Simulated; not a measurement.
A set of 12 reactions (substitution), with CCSD(T)/CBS values in kJ/mol:

```json
{"reaction": "`C=C(C)C(O)=S` + `O[SiH3]` → `OC(=S)O[SiH3]` + `C=CC`", "ΔE": "14.9"}
{"reaction": "`C=C(F)CS` + HBr → `C=C(F)Br` + CH₃SH", "ΔE": "42.1"}
{"reaction": "`C=C[Se][SiH2]O` + `S[Si](Cl)(Cl)Cl` → `C=CS[Si](Cl)(Cl)Cl` + `O[SiH2][SeH]`", "ΔE": "6.3"}
{"reaction": "`F/C=[C](\\F)[AlH2]` + CH₃OH → `CO/C(F)=C/F` + `[AlH3]`", "ΔE": "68.5"}
{"reaction": "`[AlH2][SiH2]CS[SiH3]` + H₂S → `[SiH3]SCS` + `[AlH2][SiH3]`", "ΔE": "84.0"}
{"reaction": "`C=N/C=N/[SiH3]` + H₂Se → `[SiH3]/N=C\\[SeH]` + `C=N`", "ΔE": "9.8"}
{"reaction": "`BN(B)CC=C` + HCl → `C=CCCl` + `BNB`", "ΔE": "-5.5"}
{"reaction": "`CCOB(Cl)Cl` + `C[NH][AlH2]` → `CC[N](C)[AlH2]` + `OB(Cl)Cl`", "ΔE": "-9.9"}
{"reaction": "`C[SiH2][SiH](C)F` + `[SH][GeH3]` → `C[S][GeH3]` + `C[SiH2][SiH2]F`", "ΔE": "61.5"}
{"reaction": "`CC#CCCC` + CH₃OH → `CCCOC` + `C#CC`", "ΔE": "45.8"}
{"reaction": "`CC(=O)C(C)C` + `NBCBr` → `CNBCBr` + `CCC(C)=O`", "ΔE": "41.1"}
{"reaction": "`O=C[SiH](O)O` + `OC=S` → `O=COC=S` + `O[SiH2]O`", "ΔE": "-22.9"}
```

Computed with an electronic-structure code on PBE0-D4/def2-TZVP structures; ΔE is electronic, products minus reactants. CCSD(T)/CBS is the MP2 limit (def2-TZVPP, def2-QZVPP) plus CCSD(T) − MP2 in def2-TZVPP, frozen cores. This one scheme is used for every species. Double bonds are as drawn, so ΔE can hold a change between cis and trans. DFT in def2-TZVPP. B3LYP here is the variant with VWN-RPA as its local correlation; programs differ in this. For Br, Ge, Se outer-core shells are correlated without core-valence functions, which leaves a few kJ/mol of doubt a bond. Scalar relativity is left out up to krypton. One conformer a species, not always the lowest. Close contacts that the SMILES don't draw, and that count in the energies: S···Al 2.52 Å in `[AlH2][SiH2]CS[SiH3]`.

Problem. Give the mean, mean absolute and largest difference (level minus CCSD(T)/CBS, kJ/mol) for: PBE-D4, PBE0-D4, B3LYP-D4, ωB97M-V, B2PLYP, PBE0, B3LYP, HF/def2-TZVPP, CCSD/def2-TZVPP, CCSD(T)/def2-TZVPP, MP2/def2-QZVPP, SCS-MP2/def2-QZVPP, MP2/CBS(def2), CCSD/CBS(def2). (Best estimate.)

Solution. The program gave:
```
             level  mean  mean absolute  largest
            PBE-D4  -3.4            4.1     -9.3
           PBE0-D4  -1.9            3.9     -9.3
          B3LYP-D4  -3.3            4.1     -8.0
           ωB97M-V  -1.3            3.3    -11.8
            B2PLYP  -3.4            4.7     -9.6
              PBE0  -3.2            4.6    -11.2
             B3LYP  -5.4            7.4    -17.5
     HF/def2-TZVPP  -6.1           12.9    -26.0
   CCSD/def2-TZVPP  -1.1            3.5     -6.8
CCSD(T)/def2-TZVPP  -0.9            2.5     -6.5
    MP2/def2-QZVPP   1.0            3.1      6.7
SCS-MP2/def2-QZVPP  -1.1            2.2     -4.8
     MP2/CBS(def2)   1.2            3.2      7.7
    CCSD/CBS(def2)  -0.2            1.6     -3.9
```

The largest T1 diagnostic in the set is 0.018, for `O=COC=S` (customary mark 0.02).

CCSD(T)/CBS is a level of theory with its own doubt, and the functionals carry their triple-zeta basis error, so these figures describe this set and don't rank the functionals.

Wall times of runs on species here (2 to 16 atoms): PBE-D4/def2-TZVPP single point (47 runs), 0.2 to 13 s each on 2 to 4 threads, plus one NVIDIA H100 GPU for 3 of the runs; B3LYP-D4/def2-TZVPP single point (47 runs), 0.25 to 35 s each on 2 to 4 threads, plus one NVIDIA H100 GPU for 3 of the runs; CCSD(T)/def2-QZVPP single point (12 runs), 0.95 to 87 s each on 2 to 4 threads, plus one NVIDIA H100 GPU for 3 of the runs; wB97M-V/def2-TZVPP single point (47 runs), 0.7 to 67 s each on 2 to 4 threads, plus one NVIDIA H100 GPU for 3 of the runs; PBE0-D4/def2-TZVP relaxation (47 runs), 0.6 to 92 s each on 2 to 4 threads, plus one NVIDIA H100 GPU for 4 of the runs; PBE0-D4/def2-TZVP vibrational analysis (35 runs), 1.5 s to 3.9 min each on 2 to 4 threads, plus one NVIDIA H100 GPU for one of the runs. They ran on various AMD EPYC, Arm Neoverse and Intel Xeon processors (where recorded). Some hosts and some GPUs were shared, so the times are rough. The program was a development build.
